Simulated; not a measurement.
U+, 91 electrons, occupied as [Xe] 4f14 5d10 5f3 6s1 6p6 7s2 6d1 (not the ground configuration). All-electron calculation, Dirac Kohn-Sham, PBE, spin-unpolarised, spherical densities, point nucleus; open shells are shared between the two j in proportion to 2j + 1. Program: a radial shooting solver on a logarithmic mesh with Libxc functionals.

Unscreened Slater integrals over Kohn-Sham orbitals (eV). Large and small components are both included. Empty in this configuration: 7p1/2.

F0(6d5/2,6d5/2): 8.8470
F2(6d5/2,6d5/2): 4.6765
F4(6d5/2,6d5/2): 3.1101
F0(6d5/2,6d3/2): 9.0361
F2(6d5/2,6d3/2): 4.7710
G2(6d5/2,6d3/2): 4.7609
G4(6d5/2,6d3/2): 3.1685
F0(6d5/2,7s1/2): 7.5546
G2(6d5/2,7s1/2): 2.8885
F0(6d5/2,5f7/2): 10.821
F2(6d5/2,5f7/2): 3.7767
F4(6d5/2,5f7/2): 2.0692
G1(6d5/2,5f7/2): 2.3930
G3(6d5/2,5f7/2): 1.7619
G5(6d5/2,5f7/2): 1.3192
F0(6d5/2,7p1/2): 6.5901
G3(6d5/2,7p1/2): 1.5589
F0(6d3/2,6d3/2): 9.2405
F2(6d3/2,6d3/2): 4.8885
F0(6d3/2,7s1/2): 7.6537
G2(6d3/2,7s1/2): 2.7042
F0(6d3/2,5f7/2): 11.218
F2(6d3/2,5f7/2): 4.0661
G3(6d3/2,5f7/2): 1.9803
G5(6d3/2,5f7/2): 1.4764
F0(6d3/2,7p1/2): 6.6512
G1(6d3/2,7p1/2): 1.9615
F0(7s1/2,7s1/2): 6.8502
F0(7s1/2,5f7/2): 8.5382
G3(7s1/2,5f7/2): 0.64321
F0(7s1/2,7p1/2): 6.1595
G1(7s1/2,7p1/2): 4.0007
F0(5f7/2,5f7/2): 17.571
F2(5f7/2,5f7/2): 8.6580
F4(5f7/2,5f7/2): 5.6078
F6(5f7/2,5f7/2): 4.0982
F0(5f7/2,7p1/2): 7.2073
G4(5f7/2,7p1/2): 0.37761
F0(7p1/2,7p1/2): 5.6792

Timing: the run behind this needed 0.36 s of wall time on one thread (processor not recorded).
